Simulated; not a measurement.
The structure below was handed to an optimiser as a first guess. Isopropylamine (intended: SMILES CC(C)N), torsions set: C1-C2-C3-H9 = 120 deg, C1-C2-N4-H12 = 60 deg.

```xyz
13

C     -0.5921     1.0841     0.4366
C     -0.0629    -0.0146    -0.4811
C      1.3723    -0.3818    -0.1141
N     -0.9010    -1.1949    -0.3235
H      0.0222     1.9775     0.3527
H     -0.5780     0.7396     1.4678
H     -1.6159     1.3412     0.1737
H     -0.0691     0.3689    -1.5221
H      1.4397    -1.4321     0.1641
H      1.6973     0.2189     0.7315
H      2.0364    -0.2027    -0.9552
H     -1.8628    -0.9868    -0.5694
H     -0.8861    -1.5171     0.6386
```
Charge 0, spin multiplicity 1.

Question: What does the optimisation end at, by PBE0-D3(BJ)/def2-TZVP, restricted?

Answer: After 16 energy evaluations the energy has fallen by 5.48 kcal/mol and the intended bonds are there. The end point (C1): minimum. The set torsions now read -178, 54°.

Final geometry:
```xyz
13

C     -0.5515     1.1770     0.3032
C     -0.0928    -0.0769    -0.4320
C      1.3488    -0.4134    -0.0988
N     -0.9201    -1.2503    -0.1748
H      0.0653     2.0432     0.0466
H     -0.4891     1.0289     1.3863
H     -1.5888     1.4189     0.0561
H     -0.1555     0.1164    -1.5100
H      1.6745    -1.2965    -0.6504
H      1.4543    -0.6236     0.9712
H      2.0143     0.4183    -0.3394
H     -1.8936    -1.0440    -0.3664
H     -0.8657    -1.4979     0.8080
```

Another start of this set ends 0.31 kcal/mol lower at this level (same bonds; that end against this one: another conformation, C–C–N–H torsions 60/178/179° against 54/61/63/178°; Cs). Bonds are judged by distance (1.2 times the sum of covalent radii, 1.32 for bridging hydrogen, 1.5 where pieces are held stiffly; atoms across a flat four-ring of two O, N, S or halogen bridges, and doubly bridged s-block atoms, are not joined).
